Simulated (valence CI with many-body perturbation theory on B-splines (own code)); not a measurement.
Ladder of approximations for Es⁸⁵⁺

Calculated by valence CI with perturbative core correlation (CI+MBPT): four valence electrons over a frozen Dirac-Fock core [Ne], a basis of 11 s, 11 p, 9 d, 7 f, 5 g, 2 h, 1 i functions for each j, with the one-electron correlation potential Σ1 (screened to all orders), the two-electron term Σ2, the three-electron term Σ3, Breit, model QED; selected single and double excitations, second order for the rest (own B-spline code, finite nucleus).

The last digits are not significant, and no measured levels were compared; by estimate large intervals hold to a few tenths of a per cent, small ones and those within an open d or f shell to about a per cent.

Each rung adds one term. CI alone is the Dirac-Coulomb CI over the frozen core; QED comes last and gives the full result, which names the levels. Energies are above (3s^2 3p1/2^2) J=0 on the same rung, in × 10³ cm⁻¹.

Levels are named by their leading jj configuration (3d3/2^4 stands for four electrons in 3d with j = 3/2), which in mixed levels can hold well under half, so a name can repeat and another be missing. Letters in brackets count levels of one name in rising energy.

```
                         Level  CI alone     Σ1     Σ2     Σ3    Breit      QED   Full
        (3s^2 3p1/2 3p3/2) J=1     12302  +3.78  +2.69  +0.01  -140.78    +3.10  12170
        (3s^2 3p1/2 3p3/2) J=2     12411  +3.78  +2.35  -0.16  -151.38    +3.01  12268
        (3s 3p1/2^2 3p3/2) J=2     14563  +0.62  +1.45  +0.59   -50.08   -97.59  14418
        (3s 3p1/2^2 3p3/2) J=1     14822  +0.69  -0.22  +0.07   -71.21   -76.52  14675
        (3s^2 3p1/2 3d3/2) J=2     14924  +0.92  +0.23  -0.90  -156.53   -27.72  14740
        (3s^2 3p1/2 3d3/2) J=1     15528  +0.85  -6.78  -1.73  -114.61   -49.53  15356
        (3s 3p1/2^2 3d3/2) J=1     17221  -2.26  -1.55  -0.66   -41.35  -128.80  17046
        (3s 3p1/2^2 3d3/2) J=2     17323  -2.25  -1.86  -0.93   -49.89  -128.75  17139
        (3s^2 3p1/2 3d5/2) J=2     17701  +3.57  -2.28  -1.60  -196.39   -20.44  17484
        (3s^2 3p1/2 3d5/2) J=3     17747  +3.60  -1.41  -1.73  -214.25   -19.81  17513
        (3s 3p1/2^2 3d5/2) J=3     19970  +0.41  -3.43  -1.26  -105.80  -123.08  19737
        (3s 3p1/2^2 3d5/2) J=2     20136  +0.40  -3.66  -1.79   -97.97  -123.24  19909
            (3s^2 3p3/2^2) J=2     24803  +7.53  +4.95  -0.25  -280.95    +5.03  24539
            (3s^2 3p3/2^2) J=0     25028  +7.53  +4.46  -0.47  -268.24    +4.89  24776
    (3s 3p1/2 3p3/2^2) J=2 [a]     26713  +4.39  +5.73  +0.57  -186.98   -92.63  26444
        (3s 3p1/2 3p3/2^2) J=3     26969  +4.41  +4.14  +0.35  -206.78   -93.28  26678
        (3s 3p1/2 3p3/2^2) J=0     27028  +4.43  +5.19  +0.24  -191.56   -79.85  26767
    (3s 3p1/2 3p3/2^2) J=2 [b]     27200  +4.49  +2.43  -0.05  -230.26   -66.28  26911
    (3s 3p1/2 3p3/2^2) J=1 [a]     27230  +4.45  +2.51  -0.04  -214.74   -72.77  26949
    (3s 3p1/2 3p3/2^2) J=1 [b]     27402  +4.40  -0.25  -0.03  -180.59   -96.83  27128
        (3s^2 3p3/2 3d3/2) J=3     27681  +4.68  -0.43  -1.46  -295.96   -26.90  27361
        (3s^2 3p3/2 3d3/2) J=0     27789  +4.64  -1.97  -1.34  -251.66   -41.15  27497
        (3s^2 3p3/2 3d3/2) J=1     27797  +4.62  -3.00  -1.24  -251.04   -48.74  27498
        (3s^2 3p3/2 3d3/2) J=2     27824  +4.57  -4.07  -1.24  -243.84   -59.17  27521
(3s 3p1/2 3p3/2 3d3/2) J=2 [a]     29190  +1.50  +4.17  +0.07  -179.86  -129.90  28886
    (3s 3p1/2 3p3/2 3d3/2) J=0     29234  +1.52  +4.42  -0.11  -171.49  -126.86  28942
(3s 3p1/2 3p3/2 3d3/2) J=1 [a]     29270  +1.52  +3.62  -0.27  -183.44  -125.88  28966
(3s 3p1/2 3p3/2 3d3/2) J=3 [a]     29360  +1.53  +3.26  -0.35  -203.87  -125.66  29035
         (3p1/2^2 3p3/2^2) J=2     29539  +1.42  -0.15  +0.14  -142.07  -160.80  29238
    (3s 3p1/2 3p3/2 3d3/2) J=4     29587  +1.55  +2.42  -0.67  -223.31  -125.54  29241
(3s 3p1/2 3p3/2 3d3/2) J=2 [b]     29708  +1.56  +0.17  -0.62  -212.64  -113.61  29383
```

The middle columns are the shifts that each term adds.

Problem. How does the ionisation energy move along the ladder, and which term matters most?

Solution. CI alone 13847, + Σ1 13849, + Σ2 13849, + Σ3 13849, + Breit 13817, + QED 13814 eV. The largest step is Breit, -32 eV. NIST lists 13810 ± 220 eV (theoretical).

The run behind this took 3.5 min of wall time on one thread of Arm Neoverse V1. The host was shared, so the time is rough.
